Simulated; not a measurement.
Rf7+, 97 electrons, occupied as [Rn] 5f11.

Calculated with a radial shooting solver on a logarithmic mesh with Libxc functionals: Dirac Kohn-Sham, PBE, spin-unpolarised, spherical densities, point nucleus; open shells are shared between the two j in proportion to 2j + 1; speed of light set to 1370.36 atomic units (10 times the physical value, a model run).

Energy parts (hartree):
total: -34359.5004
kinetic: 34416.4378
electron-nucleus: -81217.2405
Hartree: 12970.6376
exchange-correlation: -529.3353

Orbitals (lengths in bohr, moments of r in powers of bohr; r(90%) holds 90 % of the orbital's charge):
| orbital | occ. | eigenvalue (hartree) | r(90%) | <r^4> | <r> |
|---|---|---|---|---|---|
| 1s1/2 | 2 | -4773.197 | 0.0258 | 1.988e-07 | 0.01450 |
| 2s1/2 | 2 | -852.4964 | 0.0924 | 0.00003043 | 0.06040 |
| 2p1/2 | 2 | -828.3047 | 0.0819 | 0.00001871 | 0.05084 |
| 2p3/2 | 4 | -826.6168 | 0.0820 | 0.00001883 | 0.05094 |
| 3s1/2 | 2 | -226.4441 | 0.217 | 0.0009426 | 0.1490 |
| 3p1/2 | 2 | -214.2919 | 0.209 | 0.0008071 | 0.1409 |
| 3p3/2 | 4 | -213.9001 | 0.209 | 0.0008108 | 0.1410 |
| 3d3/2 | 4 | -191.2234 | 0.187 | 0.0005039 | 0.1216 |
| 3d5/2 | 6 | -191.1121 | 0.187 | 0.0005047 | 0.1216 |
| 4s1/2 | 2 | -63.62984 | 0.441 | 0.01664 | 0.3112 |
| 4p1/2 | 2 | -57.77308 | 0.443 | 0.01666 | 0.3087 |
| 4p3/2 | 4 | -57.66571 | 0.443 | 0.01673 | 0.3090 |
| 4d3/2 | 4 | -46.69665 | 0.442 | 0.01628 | 0.3012 |
| 4d5/2 | 6 | -46.66831 | 0.442 | 0.01630 | 0.3014 |
| 4f5/2 | 6 | -31.29055 | 0.428 | 0.01405 | 0.2811 |
| 4f7/2 | 8 | -31.28148 | 0.428 | 0.01406 | 0.2812 |
| 5s1/2 | 2 | -17.15255 | 0.869 | 0.2533 | 0.6191 |
| 5p1/2 | 2 | -14.69145 | 0.901 | 0.2914 | 0.6374 |
| 5p3/2 | 4 | -14.66282 | 0.902 | 0.2927 | 0.6381 |
| 5d3/2 | 4 | -10.24975 | 0.986 | 0.4114 | 0.6842 |
| 5d5/2 | 6 | -10.24316 | 0.986 | 0.4120 | 0.6844 |
| 5f5/2 | 4.71429 | -4.79939 | 1.25 | 1.039 | 0.8240 |
| 5f7/2 | 6.28571 | -4.79796 | 1.25 | 1.040 | 0.8242 |
| 6s1/2 | 2 | -5.06994 | 1.81 | 4.756 | 1.295 |
| 6p1/2 | 2 | -4.26951 | 1.96 | 6.477 | 1.393 |
| 6p3/2 | 4 | -4.26381 | 1.96 | 6.503 | 1.395 |

The highest occupied level is 6p3/2 at -116.02 eV. The density falls to 0.001 e/bohr^3 at r = 2.85 bohr.

Time and hardware: the run behind this took 0.26 s of wall time on one thread (processor not recorded).
